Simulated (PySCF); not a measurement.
Geometry (Å), X unknown:
```json
{"atom": "X1", "x": "0.02", "y": "-0.02", "z": "0.00"}
{"atom": "N2", "x": "-0.02", "y": "-0.03", "z": "2.33"}
{"atom": "H3", "x": "-0.46", "y": "0.82", "z": "2.69"}
{"atom": "H4", "x": "0.92", "y": "-0.07", "z": "2.72"}
{"atom": "H5", "x": "-0.54", "y": "-0.83", "z": "2.70"}
{"atom": "N6", "x": "0.01", "y": "0.03", "z": "-2.33"}
{"atom": "H7", "x": "0.50", "y": "0.86", "z": "-2.69"}
{"atom": "H8", "x": "-0.95", "y": "0.07", "z": "-2.67"}
{"atom": "H9", "x": "0.45", "y": "-0.80", "z": "-2.73"}
{"atom": "Cl10", "x": "2.44", "y": "-0.06", "z": "0.04"}
{"atom": "Cl11", "x": "-2.39", "y": "0.01", "z": "0.00"}
{"atom": "Cl12", "x": "0.06", "y": "2.40", "z": "0.02"}
{"atom": "Cl13", "x": "-0.01", "y": "-2.44", "z": "-0.05"}
```

Total charge 0, multiplicity 1, PBE0-D3(BJ)/def2-SVP geometry.

GIAO shieldings of the other atoms, PBE0, x2c-TZVPall-2c with free s on X and pcSseg-1 elsewhere, two-component X2C with screened spin–orbit coupling, gas phase (PySCF).

| atoms | spin-free (ppm) | with spin–orbit (ppm) |
| --- | --- | --- |
| Cl10/Cl11/Cl12/Cl13 | 579.5 | 616.3 |
| N2/N6 | 225.3 | 222.8 |
| H3/H4/H5/H7/H8/H9 | 28.90 | 29.04 |

The difference holds spin–orbit coupling and the nuclei's own spin-dependent field terms, which count from fluorine on.

Q: What is X, and roughly what is its own shielding with spin–orbit coupling?

A: X is hafnium (Hf); σ = 7242 ppm at X1. The compound is SMILES [NH3]->[Hf](<-[NH3])([Cl])([Cl])([Cl])[Cl], Cl4H6HfN2.

Time and hardware: of two timed runs behind this (inputs of 13 atoms), the shorter took 3.8 min of wall time and the longer 16 min, on one thread of Arm Neoverse V2. The hosts were shared with other jobs.
